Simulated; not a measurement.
```yaml
crystal:
  periodic: [false, false, false]
  atoms:
    - {symbol: C, position_ang: [-0.916382, -0.274551, -1.945889]}
    - {symbol: C, position_ang: [-0.176752, -0.866465, -0.301528]}
    - {symbol: Al, position_ang: [0.629794, 0.614599, 1.435955]}
    - {symbol: O, position_ang: [1.437342, 0.207910, 3.374298]}
    - {symbol: Cl, position_ang: [0.340472, 3.101277, 0.861420]}
    - {symbol: H, position_ang: [0.014859, 0.674069, -2.600320]}
    - {symbol: H, position_ang: [-1.790009, 0.390242, -1.518784]}
    - {symbol: H, position_ang: [-1.351992, -1.055554, -2.706778]}
    - {symbol: H, position_ang: [0.906234, -1.620741, -0.444186]}
    - {symbol: H, position_ang: [-0.872448, -1.860933, 0.378439]}
    - {symbol: H, position_ang: [1.889793, 0.830323, 3.784418]}
basis:
  gaussian: {orbitals: "6-31G*"}
magnetization: {spin_polarized: true, initial_magnetization: 0}
hamiltonian: {xc: {name: SVWN5}}
relax: {f_tol: 0.001, max_steps: 1}
output: {forces: true}
```

```sh
$ dft run in.yaml --threads 4 --pin off --events-out ev --progress --plain --max-ram 10444MiB
```

It prints (some lines left out):

```
Functional definition: SVWN5
1168 factors; their error is unknown
mean field evaluation 1: about -23215.2949 eV, gradient 5.5e1 eV
mean field evaluation 2: about -23059.0520 eV, gradient 1.5e2 eV
mean field evaluation 4: about -23226.5685 eV, gradient 2.0e1 eV
mean field evaluation 8: about -23228.9923 eV, gradient 5.9e-1 eV
mean field evaluation 16: about -23228.9347 eV, gradient 1.7e-3 eV
mean field -23228.93473711 eV, -853.6476064512 hartree, gradient 2.9e-5 eV, S^2 0.000000; 0 other end points of the search recorded, 0 dependent functions left out
reference -23228.93477814 eV, -853.6476079592 hartree; 28, 28 occupied and 67, 67 virtual orbitals, 1168 factors
relax step   1: F+E_penalty+E_count = -23228.93473711 eV  Δ(F+E_penalty+E_count) = +0.000e0 eV  max|allowed force component| = 7.200e0 eV/Å  Δτ_max = 0.0000 Å  (34 SCF iters, accepted)
Error: geometry relaxation did not converge after 1 steps: max|allowed force component| = 7.20e0 eV/Å (threshold 1.0e-3). Raise `relax.max_steps` over both its present limit and 1, loosen `relax.f_tol`, or start from a geometry closer to equilibrium. Where this run's directory can be resumed (`checkpoint.write`), a resume goes on for up to `relax.max_steps` more
```

Problem. What is wrong with this run?

Solution. The relaxation is allowed too few steps for its threshold. The run did not converge.

The run that failed lasted 0.9 s of wall time on 4 threads of Arm Neoverse V2. The host was shared, and the program was a development build.
